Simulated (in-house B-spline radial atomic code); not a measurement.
## Pd⁺: [Kr] 4d9

Method: Dirac-Kohn-Sham HSE06, spherical fractional occupations, Fermi nucleus of rms radius 4.5318 fm. Calculated with a B-spline radial code for spherical atoms.

Z_r = [3n² - l(l+1)]/(2<r>); Z_e = n√(-2ε); the last column is Slater's effective charge. Values are occupation-weighted means over j. An effective charge above Z reflects the relativistic contraction of the inner shells.

| shell | electrons | ε (eV) | <r> (bohr) | Z_r | Z_e | Slater |
| --- | --- | --- | --- | --- | --- | --- |
| 1s | 2 | -24248 | 0.03185 | 47.10 | 42.22 | 45.70 |
| 2s | 2 | -3570 | 0.1379 | 43.51 | 32.40 | 41.85 |
| 2p | 6 | -3202.7 | 0.1205 | 41.51 | 30.69 | 41.85 |
| 3s | 2 | -662.18 | 0.3784 | 35.68 | 20.93 | 34.75 |
| 3p | 6 | -540.18 | 0.3779 | 33.08 | 18.90 | 34.75 |
| 3d | 10 | -345.16 | 0.3574 | 29.38 | 15.11 | 24.85 |
| 4s | 2 | -101.61 | 0.9477 | 25.32 | 10.93 | 18.25 |
| 4p | 6 | -66.171 | 1.042 | 22.07 | 8.82 | 18.25 |
| 4d | 9 | -15.701 | 1.456 | 14.42 | 4.30 | 7.20 |

The least bound orbital is 4d5/2 at -15.5 eV, and it is also the most diffuse (<r> = 1.465 bohr).

Spin-orbit splittings of the orbital energies (j = l + 1/2 above j = l - 1/2 when positive): 2p 159.6 eV, 3p 28.05 eV, 3d 5.574 eV, 4p 4.507 eV, 4d 0.4927 eV.

For the 1s electron the small component carries 2.83 % of the norm, the zero-frequency Breit interaction raises the level by 51.82 eV, self-energy by 28.86 eV, and vacuum polarisation lowers it by 3.564 eV.

Caution: exact exchange at fractional occupations of open shells leaves self-interaction of up to several eV.

Timing: the run behind this took 4.9 s of wall time on one thread (processor not recorded).
